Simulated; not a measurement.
Reaction (redistribution): `[F][GeH]` + `CO[Si](Cl)(Cl)N(C)C` → `C[N](C)[Ge][F]` + `CO[SiH](Cl)Cl`

Calculated with an electronic-structure code (gas phase, PBE0-D4/def2-TZVP geometries, no zero-point term in ΔE). CCSD(T)/CBS is the MP2 limit (def2-TZVPP, def2-QZVPP) plus CCSD(T) − MP2 in def2-TZVPP, frozen cores. DFT in def2-TZVPP. For Ge outer-core shells are correlated without core-valence functions, which leaves a few kJ/mol of doubt a bond. Scalar relativity is left out up to krypton. Each species was taken in one conformer, which may not be the lowest.

```tsv
species	B2PLYP energy (Eh)
`[F][GeH]`	-2177.07534
`CO[Si](Cl)(Cl)N(C)C`	-1459.33390
`C[N](C)[Ge][F]`	-2311.03167
`CO[SiH](Cl)Cl`	-1325.39836
```

Q: Work out ΔE.

A: ΔE = (-2311.03167) + (-1325.39836) − (-2177.07534) − (-1459.33390) = -0.02079 Eh = -54.6 kJ/mol. CCSD(T)/CBS gives -48.5 kJ/mol.

Largest T1 diagnostic among the species: 0.015.

From BLYP to BHLYP (50 % exact exchange), in def2-TZVPP and without D4, ΔE moves by +19.5 kJ/mol. The D4 term adds +11.2 kJ/mol with B3LYP and +7.2 kJ/mol with PBE0; it sums over pairs of atoms, weighted by their polarisabilities, and B3LYP, whose exchange is more repulsive, gets the larger term.

B3LYP here is the variant with VWN-RPA as its local correlation; programs differ in this.

Wall times of runs on species here (3 to 17 atoms): PBE0-D4/def2-TZVPP single point (4 runs), 1.1 to 7 s each on 2 to 4 threads, plus one NVIDIA H100 GPU for one of the runs; PBE0-D4/def2-TZVP vibrational analysis (3 runs), 13 s to 2.3 min each on 2 to 4 threads. They ran on Arm Neoverse V1 or Intel Xeon 6975P-C (where recorded). Some hosts and some GPUs were shared with other jobs. The program was a development build.
